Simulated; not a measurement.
Reactions of `CC(=S)C(C)F`.

Gas-phase electronic energies from the program, PBE0-D4/def2-TZVP geometries. CCSD(T)/CBS is the MP2 limit (def2-TZVPP, def2-QZVPP) plus CCSD(T) − MP2 in def2-TZVPP, frozen cores. This one scheme is used for every species, atoms too. No spin–orbit coupling; open shells (•) take unrestricted orbitals. Spin–orbit coupling would lower the free atoms: a little for C, F, S. For Se outer-core shells are correlated without core-valence functions, so the limit isn't a true one: a few kJ/mol of doubt a bond, and 10 to 20 or more in all where bonds break to atoms. Scalar relativity is left out up to krypton. Each species was taken in one conformer, which may not be the lowest.

**Question.** Order these by ΔE at CCSD(T)/CBS, lowest first. (Estimate.)
A. `CC(=S)C(C)F` → 4 C• + F• + 7 H• + S•
B. `CC(=S)C(C)F` + `F[SiH2]Cl` → `CC(=S)[SiH](F)Cl` + `CCF`
C. `CC(=S)C(C)F` → `C=CC(C)(F)S`
D. `CC(=S)C(C)F` → `CC(=S)CF` + `[CH2]` (triplet)
E. `CC(=S)C(C)F` + H₂Se → `CC(=S)[SeH]` + `CCF`
F. `CC(=S)C(C)F` + `FC1NCO1` → `CN1COC1F` + `CC(=S)CF`
G. `CC(=S)C(C)F` + H₂ → `CC(=S)CF` + CH₄

**Answer.** G (-47.0 kJ/mol), B (-16.8 kJ/mol), E (+3.3 kJ/mol), C (+17.9 kJ/mol), F (+37.6 kJ/mol), D (+456.1 kJ/mol), A (+5142.9 kJ/mol).

Largest T1 diagnostic: 0.015, for `CC(=S)CF`.

Wall times of runs on species here (2 to 13 atoms): PBE0-D4/def2-TZVPP single point (13 runs), 0.05 to 14 s each on 2 to 4 threads, plus one NVIDIA H100 GPU for 2 of the runs; PBE0-D4/def2-TZVP vibrational analysis (9 runs), 0.15 s to 8 min each on 2 to 4 threads. They ran on various AMD EPYC, Arm Neoverse and Intel Xeon processors (where recorded). Some hosts and some GPUs were shared, and the program was a development build.
